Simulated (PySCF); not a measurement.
ORD: SMILES C#C[C@H]1C=C(F)[C@H]1Br, C₆H₄BrF

Molfile (atoms numbered from 1):
```
C6H4BrF
     RDKit          3D

 12 12  0  0  0  0  0  0  0  0999 V2000
    2.4779    0.6922   -0.5419 C   0  0  0  0  0  0  0  0  0  0  0  0
    1.4082    0.5735   -0.0187 C   0  0  0  0  0  0  0  0  0  0  0  0
    0.1115    0.4053    0.5875 C   0  0  1  0  0  0  0  0  0  0  0  0
   -1.0689    0.8944   -0.2382 C   0  0  0  0  0  0  0  0  0  0  0  0
   -1.5777   -0.3260   -0.3502 C   0  0  0  0  0  0  0  0  0  0  0  0
   -2.6668   -0.8293   -0.9209 F   0  0  0  0  0  0  0  0  0  0  0  0
   -0.5351   -1.0181    0.4640 C   0  0  1  0  0  0  0  0  0  0  0  0
    0.5193   -2.3781   -0.4555 Br  0  0  0  0  0  0  0  0  0  0  0  0
    3.4191    0.8027   -0.9911 H   0  0  0  0  0  0  0  0  0  0  0  0
    0.1271    0.7779    1.6164 H   0  0  0  0  0  0  0  0  0  0  0  0
   -1.3466    1.8720   -0.5772 H   0  0  0  0  0  0  0  0  0  0  0  0
   -0.8668   -1.4672    1.3997 H   0  0  0  0  0  0  0  0  0  0  0  0
  1  2  3  0
  2  3  1  0
  3  4  1  0
  4  5  2  0
  5  6  1  0
  5  7  1  0
  7  8  1  0
  7  3  1  0
  1  9  1  0
  3 10  1  1
  4 11  1  0
  7 12  1  1
M  END
```

Computed, not measured: TDDFT CAM-B3LYP/aug-cc-pVDZ circular dichroism and optical rotation, one conformer, gas phase (PySCF). Geometry: GFN2-xTB.

The calculation is non-relativistic, which matters for the atoms heavier than Zn.

Stereocentres: C3 R, C7 S.

(1) What is the specific rotation at 633, 589.3, 546, 436, 405, 365, 355 nm?

(2) And for the mirror image at 589.3 nm?

(3) What is the molar rotation [Φ] = [α]·M/100 of the geometry above at 589.3 nm?

## Answers

(1) [α] in deg dm⁻¹ (g/mL)⁻¹:
| λ (nm) | origin-invariant length gauge | modified velocity gauge | length gauge (centre of mass) | isotropic polarisability (au) |
| --- | --- | --- | --- | --- |
| 633 | -70.1 | -69.7 | -70.2 | 89.2 |
| 589.3 | -84.4 | -83.9 | -84.5 | 89.6 |
| 546 | -103.7 | -103.0 | -103.9 | 90.1 |
| 436 | -202.1 | -200.0 | -202.3 | 92.2 |
| 405 | -258.0 | -255.0 | -258.2 | 93.1 |
| 365 | -375.3 | -370.2 | -375.6 | 94.9 |
| 355 | -417.8 | -411.8 | -418.1 | 95.4 |

(2) +84.4 deg dm⁻¹ (g/mL)⁻¹ (origin-invariant length gauge): the same size and the opposite sign.

(3) With M = 175.00 g/mol, -147.7 deg cm² dmol⁻¹ (origin-invariant length gauge).

The first excitation lies at 5.81 eV (214 nm) with R = +7.2 × 10⁻⁴⁰ esu² cm² (velocity form).

Time and hardware: the PySCF run behind this (12 atoms in its input) needed 2.2 min of wall time on one thread of Arm Neoverse V1, with a peak memory of 1.2 GiB. The host was shared, so the time is rough.
